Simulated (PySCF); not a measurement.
Geometries of 2 isomers of CH9ClSi3, from PBE0-D3(BJ)/def2-SVP geometry optimisation, gas phase (PySCF 2.14.0). One conformer each, no zero-point energy, no frequencies.

**Question.** Which is lower in electronic energy at this level?
A.
```xyz
14
angstrom
Si    -0.494    2.704    1.546
C     -0.639    1.512    3.014
Si    -1.851    0.091    2.684
Si     1.048    0.893    3.622
Cl    -1.355    2.482    4.390
H      0.090    1.965    0.384
H      0.398    3.841    1.913
H     -1.848    3.214    1.184
H     -1.986   -0.742    3.915
H     -1.314   -0.747    1.567
H     -3.180    0.647    2.298
H      1.928    2.057    3.932
H      0.858    0.058    4.843
H      1.672    0.068    2.542
```
B.
```xyz
14
angstrom
C     -1.762    0.799    0.598
Si    -1.336   -0.748   -0.386
Si     0.850   -0.587   -1.236
Si     2.141    0.350    0.478
Cl     1.587   -0.644    2.230
H     -1.075    0.910    1.451
H     -2.788    0.736    0.992
H     -1.690    1.702   -0.028
H     -1.404   -1.964    0.482
H     -2.294   -0.936   -1.522
H      1.407   -1.927   -1.600
H      0.922    0.302   -2.441
H      1.824    1.797    0.666
H      3.616    0.198    0.316
```

**Answer.** B. That is `C[SiH2][SiH2][SiH2]Cl`, 44.2 kcal/mol below the other.

```tsv
SMILES	atoms numbered as above	E (Eh)	relative (kcal/mol)	relative (kJ/mol)	dipole (D)
C[SiH2][SiH2][SiH2]Cl	[CH3:1][SiH2:2][SiH2:3][SiH2:4][Cl:5]	-1371.24401	0.0	0.0	1.42
[SiH3]C([SiH3])([SiH3])Cl	[SiH3:1][C:2]([SiH3:3])([SiH3:4])[Cl:5]	-1371.17363	44.2	184.8	0.96
```

As drawn, the lower has an Si–Si bond, which the higher lacks.

Time and hardware: of two timed runs behind this (PBE0-D3(BJ)/def2-SVP geometry optimisation; inputs of 14 atoms), the shorter took 33 s of wall time and the longer 67 s, on one thread of Arm Neoverse V2. The hosts were shared with other jobs, which can slow a run.
